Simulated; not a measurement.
A made-up structure of C3H4Si, singlet:

C1  (-1.468, 1.579, -0.217)
Si2  (-0.187, 0.201, -0.028)
C3  (1.461, -0.701, 0.628)
C4  (0.657, -1.578, -0.315)
H5  (-2.439, 1.433, -0.925)
H6  (-1.338, 2.633, 0.367)
H7  (2.500, -0.865, 1.233)
H8  (0.815, -2.702, -0.743)
(Å)

It is relaxed with PBE-D4/def2-SVP and then PBE0-D4/def2-TZVP. Atoms count as bonded within 1.22 times the sum of their covalent radii (H–H: 0.88 Å). The end point is not checked to be a true minimum.

**Question.** Does its bonding change? (Judge from chemistry; the calculation decides.)

**Answer.** Computed: No: no bond forms or breaks.

Where it ends: The first stage lowers the energy by 2.00 eV in 5 steps. It ends as C₃H₄Si (C=[si]1cc1):
```
atom    x (Å)    y (Å)    z (Å)
  C1  -1.3102   1.4101  -0.1936
 Si2  -0.1670   0.1797  -0.0247
  C3   1.3042  -0.6264   0.5605
  C4   0.5866  -1.4086  -0.2811
  H5  -2.1779   1.2794  -0.8256
  H6  -1.1951   2.3508   0.3273
  H7   2.2322  -0.7723   1.1011
  H8   0.7273  -2.4129  -0.6639
```

For scale, one of the runs: PBE0-D4/def2-TZVP relaxation, 154 basis functions, launched by `dft run in.yaml --threads 2 --pin off --events-out ev --progress --plain --max-ram 4352MiB`. The run took about 15 s on 2 CPU threads of an Arm Neoverse V2 (shared host).
